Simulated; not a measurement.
The gradient vanishes at this geometry of H10Si5 (point group Cs).

```xyz
15

Si     2.3939    -0.7181     0.4980
Si    -1.7390    -1.2108     0.6954
Si    -0.4711     2.0767    -0.6666
Si    -0.6417    -0.2288    -1.1517
Si     1.4400    -1.2365    -1.6414
H      3.8034    -1.2172     0.6013
H      1.6179    -1.3498     1.6193
H      2.4298     0.7632     0.7480
H     -1.6531    -2.7047     0.6423
H     -3.1858    -0.8238     0.6921
H     -1.1088    -0.7426     1.9677
H      0.4557     2.7620    -1.6223
H      0.0511     2.2659     0.7215
H     -1.8187     2.7207    -0.7768
H     -1.5738    -0.3563    -2.3268
```
Charge 0, spin multiplicity 1.

Q: Is this stationary point a minimum or a saddle point for PBE/def2-TZVP, restricted? Give the evidence from the Hessian.

A: Saddle of order 2, 114i, 48i cm⁻¹. Modes (cm⁻¹): 114i, 48i, 39, 59, 84, 106, 111, 143, 322, 337, 380, 409, 421, 430, 467, 478, 507, 542, 664, 677, 809, 816, 847, 886, 899, 903, 906, 910, 914, 2103, 2116, 2128, 2146, 2146, 2148, 2160, 2160, 2171, 2174. The lowest imaginary mode moves mainly H8, H7, H6. Stepping along it and relaxing lowers the energy by 50.0 kJ/mol, and the point group is then C1 (minimum). Another start of this set ends 153.1 kJ/mol lower than the final point ([SiH2]1[SiH2][SiH2][SiH2][SiH2]1; C1).
